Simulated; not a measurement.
Question: These are the eigenvalues of the occupied orbitals of an atom or ion with whole-number occupations (eV). Calculated with a radial shooting solver on a logarithmic mesh with Libxc functionals: scalar-relativistic Kohn-Sham, SCAN, spin-unpolarised, spherical densities, finite nucleus; meta-GGA in the generalised Kohn-Sham scheme; Fermi nuclear charge, rms radius of each element as measured or else 0.836 A^(1/3) + 0.57 fm.

orbital  eigenvalue
1s        -119282.5
2s        -22539.79
2p        -18685.03
3s        -5826.052
3p        -4754.287
3d        -3834.695
4s        -1599.543
4p        -1248.103
4d        -897.3582
4f        -529.0748
5s        -456.6652
5p        -346.7951
5d        -230.1745
6s        -162.7767
6p        -130.2446
5f        -120.6049

Which element is it, and in what charge state? The configuration may be excited.

Answer: Z = 93, neptunium, charge +9: Np9+ in [Hg] 5f1 6p3. The list shows which subshells hold electrons but not how many an open one holds; the 1s level, -4383.6 hartree, gives Z - s = 93.6 by -(Z - s)^2/2, which with screening and relativity narrows Z to a few neighbours, and the depths of the outer levels then fix element, charge and occupations together.

The run behind this took 0.21 s on one thread (processor not recorded).
